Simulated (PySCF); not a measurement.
An unknown is described by computed data only.

Elements present: C, H, N and P. Monoisotopic mass: 147.1177 u.

| Quantity | Value |
| --- | --- |
| NMR, other nuclei | isotropic shieldings of nuclei other than C and H, by class: 231 (1 N), 460 (1 P) ppm [GIAO PBE0/pcSseg-1] |
| 13C NMR | chemical shifts (computed TMS as zero) by class: 59.0 (1 C), 46.0 (2 C), 32.6 (1 C), 30.7 (1 C), 25.7 (2 C) ppm [GIAO PBE0/pcSseg-1] |
| 1H NMR | chemical shifts (computed TMS as zero) by class: 3.39 (2 H), 3.06 (1 H), 2.30 (6 H), 1.52 (1 H), 1.16 (2 H), 1.00 (6 H) ppm [GIAO PBE0/pcSseg-1] |
| Rotational structure | rotational constants A, B, C: 2.700, 0.581, 0.567 GHz [GFN2-xTB] |
| Dipole | 0.92 D [PBE0/pcSseg-1] |

The electronic properties come from PySCF, for the isolated species, density fitting. Levels stand in brackets. Geometry: GFN2-xTB, one conformer, isolated molecule. GFN2-xTB frequencies show an imaginary mode (22i cm⁻¹), so this geometry is no minimum at that level. Each NMR value is the plain mean over a class of atoms that symmetry, rotation or inversion makes alike.

Question: Which formula fits the mass and the elements?

Answer: C7H18NP (calculated 147.1177). No other formula that holds each of these elements comes within 0.0003 u with a fitting electron parity and a possible valence count.

Question: Propose a structure and show how it fits.

Answer: Numbering: `[CH3:1][CH:2]([CH3:3])[CH2:4][PH:5][CH2:6][N:7]([CH3:8])[CH3:9]`. 7 carbons fall into 5 classes; from least to most shielded: sp3 carbon bound to nitrogen [C6] (59.0 ppm), N-methyl carbon [C8/C9] (46.0 ppm, 2 C), sp3 carbon bound to phosphorus [C4] (32.6 ppm), sp3 CH carbon [C2] (30.7 ppm), methyl carbon [C1/C3] (25.7 ppm, 2 C, up to 5.5 ppm apart in this geometry). Hydrogen classes from least to most shielded: 2 H on an sp3 carbon bound to nitrogen, C6 (3.39 ppm, a mean of values up to 1.7 ppm apart in this geometry), 1 H on a phosphine phosphorus, P5 (3.06 ppm), 6 H on 2 N-methyl carbons, C8/C9 (2.30 ppm, a mean of values up to 0.7 ppm apart in this geometry), 1 H on an sp3 CH carbon, C2 (1.52 ppm), 2 H on an sp3 carbon bound to phosphorus, C4 (1.16 ppm), 6 H on 2 methyl carbons, C1/C3 (1.00 ppm, a mean of values up to 1.2 ppm apart in this geometry). The other shieldings belong to: 231 ppm, tertiary amine nitrogen [N7]; 460 ppm, phosphine phosphorus [P5]. The optimised geometry has point group C1 and is an asymmetric top. Structure: `CC(C)CPCN(C)C`. Computed isomers that give other values at the same levels: `CN(C)CPC(C)(C)C` (13C chemical shifts (computed TMS as zero) by class: 54.7 (1 C), 48.6 (2 C), 32.3 (3 C), 31.1 (1 C) ppm); `CCN(C)P(C)C(C)C` (13C chemical shifts (computed TMS as zero) by class: 57.1 (1 C), 38.4 (1 C), 32.6 (1 C), 20.5 (2 C), 16.0 (1 C), 15.9 (1 C) ppm). The assignments are read from this structure; whether some other isomer fits the data as well wasn't checked.

The values belong to the conformer `[CH3:1][CH:2]([CH3:3])[CH2:4][PH:5][CH2:6][N:7]([CH3:8])[CH3:9]`: C1–C2–C4–P5 160°, C2–C4–P5–C6 -65°, C4–P5–C6–N7 -171°, P5–C6–N7–C8 64°.

Run times: 3 timed runs behind this (PBE0/pcSseg-1 NMR shielding; inputs of 27 atoms) needed 56 to 87 s of wall time each, on one thread of Arm Neoverse V1 or Arm Neoverse V2 (where recorded). Some hosts were shared with other jobs, which can slow a run.
